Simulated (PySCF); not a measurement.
# LiAt at M06

Computed with M06; PySCF, scalar-relativistic core potentials, basis sets Li aug-cc-pVDZ, At aug-cc-pVDZ-PP with ECP60.

For LiAt, the state is ¹Σ⁺ (singlet), closed shell. The bond length is 2.536 Å and the harmonic wavenumber is 436 cm⁻¹. The force constant is 0.760 mdyn/Å, the rotational constant Be is 0.3861 cm⁻¹ and the anharmonicity ωexe is 2.86 cm⁻¹. The vibration–rotation constant αe is 0.00355 cm⁻¹, the well depth De to Li + At is 3.40 eV and the dissociation energy D0 is 3.37 eV. The HOMO–LUMO gap is 3.05 eV and the bond order (Mayer) is 1.32. The dipole moment (positive dipole means Li(−)At(+)) is -7.26 D.

Spin–orbit coupling is left out, which matters for elements this heavy, above all for dissociation energies.
